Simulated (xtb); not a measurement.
C₃H₁₂Si₃, charge +1, doublet, at a GFN2-xTB geometry (a state made from the parent by changing its charge; the spin is typed, not shown lowest), atoms displaced at random by about 0.06 Å a coordinate; GFN2-xTB run with xtb 6.7.1.

This input is right and runs as meant.

Here is a job for xtb.
```
$ xtb mol.xyz --gfn 2 --chrg 1 --uhf 1 --opt --json

# file mol.xyz
18

C     -0.78653025     1.26100891    -1.03241375
Si     1.08261633     1.40081208    -0.42943227
C      1.80254215    -0.30335941    -0.14535424
Si     0.67292627    -1.52721370     0.75521899
C     -0.99457425    -1.40432790     0.22335893
Si    -1.96838011     0.24213405    -0.01889474
H     -0.72446756     0.75090017    -2.14565446
H     -1.24281972     2.16503983    -1.26549799
H      1.83323012     2.06022499    -1.61166288
H      1.17229610     2.26368375     0.82863452
H      1.98258804    -0.65730435    -1.03352600
H      2.92368390    -0.05428235     0.29388026
H      1.42996665    -2.83906130     0.64235567
H      0.88178973    -1.07339093     2.31382060
H     -1.66604395    -2.14198041     0.76515481
H     -0.92047385    -1.87331876    -0.84708365
H     -1.98366248     0.89190657     1.32172874
H     -3.21628664     0.10918285    -0.54756967
```

It converges to -17.24330 Eh.

Edit:
```diff
-$ xtb mol.xyz --gfn 2 --chrg 1 --uhf 1 --opt --json
+$ xtb mol.xyz --gfn 3 --chrg 1 --uhf 1 --opt --json
```

Task: What does the program do after this edit?

Result: --gfn 3 names no method. The program accepts it and gives the same energy as the correct input, -17.24330 Eh, so here the slip does no harm.

Edit:
```diff
-$ xtb mol.xyz --gfn 2 --chrg 1 --uhf 1 --opt --json
+$ xtb mol.xyz --gfn 2 --chrg 1 --uhf 1 --opt --optimise --json
```

Task: What happens when this is run?

Result: An option is misspelt. The program ignores the option; the run is otherwise unchanged.

Edit:
```diff
-$ xtb mol.xyz --gfn 2 --chrg 1 --uhf 1 --opt --json
+$ xtb mol.xyz --gfn 2 --chrg 1 --uhf 1 --opt --iterations 3 --json
```

Task: What happens when this is run?

Result: --iterations 3 is too few SCF cycles. The run doesn't converge: `-1- scf: Self consistent charge iterator did not converge`.
